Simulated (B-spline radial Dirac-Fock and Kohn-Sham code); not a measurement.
Core and valence levels of Rf⁺

System: the Rf⁺ ion, 1s2 2s2 2p6 3s2 3p6 3d10 4s2 4p6 4d10 4f14 5s2 5p6 5d10 5f14 6s2 6p6 6d1 7s2 (predicted ground configuration); nuclear rms radius 5.9532 fm (A = 267).

The computed values come from a B-spline atomic structure program: Dirac-Fock ΔSCF + Breit + QED. Correlation energy is missing from these numbers. Energies are counted from the vacuum level.

All terms are in eV, carry their sign (relaxation lowers the binding energy) and add up to the binding energy; ⟨r⟩ is the mean radius of the orbital in the initial state.

```tsv
subshell	−ε (Koopmans)	relaxation	Breit	self-energy	vacuum polarisation	binding energy	⟨r⟩ (bohr)
K	158079.2	-120.80	-744.67	-574.85	175.08	156814.0	0.011
L1	31235.7	-73.10	-99.18	-103.15	31.10	30991.4	0.046
L2	30242.9	-80.09	-164.89	-16.54	5.81	29987.2	0.037
L3	23045.1	-70.86	-77.95	-9.56	-0.85	22885.8	0.049
M1	8287.5	-43.43	-20.76	-24.17	7.43	8206.5	0.121
M2	7828.7	-45.45	-34.70	-4.56	1.55	7745.6	0.113
M3	6104.2	-40.35	-15.35	-2.70	-0.27	6045.5	0.134
M4	5401.0	-44.62	-14.56	1.33	-0.31	5342.9	0.115
M5	5082.7	-43.07	-9.70	0.57	-0.28	5030.2	0.121
N1	2316.3	-22.69	-5.17	-6.72	2.09	2283.8	0.261
N2	2099.5	-23.06	-8.74	-1.14	0.42	2067.0	0.258
N3	1618.1	-20.33	-3.27	-0.65	-0.10	1593.8	0.297
N4	1280.0	-20.90	-2.71	0.42	-0.10	1256.7	0.290
N5	1196.2	-20.16	-1.48	0.22	-0.10	1174.7	0.301
N6	751.2	-21.52	-0.37	0.41	-0.08	729.7	0.282
N7	727.7	-21.12	0.19	0.32	-0.08	707.0	0.287
O1	574.1	-10.74	-1.28	-1.83	0.57	560.9	0.530
O2	480.5	-10.44	-2.12	-0.26	0.10	467.8	0.544
O3	353.0	-8.69	-0.64	-0.12	-0.04	343.5	0.624
O4	214.8	-7.84	-0.40	0.14	-0.03	206.6	0.677
O5	195.6	-7.35	-0.12	0.09	-0.03	188.1	0.705
O6	37.63	-5.20	0.11	0.09	-0.02	32.61	0.915
O7	34.40	-4.93	0.18	0.08	-0.02	29.72	0.944
P1	99.43	-2.95	-0.23	-0.37	0.12	95.99	1.155
P2	67.48	-2.66	-0.35	-0.02	0.01	64.46	1.263
P3	44.70	-1.77	-0.06	0.01	-0.01	42.86	1.532
P4,5	13.38	-0.57	0.01	0.03	-0.01	12.84	2.467
Q1	14.35	-0.25	-0.02	-0.04	0.01	14.05	3.154
```

For the deepest level, K (1s), the Breit terms make up -0.475 % of the binding energy, QED -0.255 % and orbital relaxation -0.077 %.

Going to the tabulated ground configuration of the next ion removes an electron from P4,5 (6d), computed at 12.84 eV. NIST lists 14.35 ± 0.04 eV as the ionisation energy of this species (theoretical), +1.51 eV from the computed value. Where a p, d or f shell is open in either ion the computed value averages over both j values and all terms, while the table refers to the lowest levels; that difference holds spin-orbit splitting (largest in heavy or highly charged ions), term energies where several electrons share open shells, and correlation, and it can reach 10 % or more.
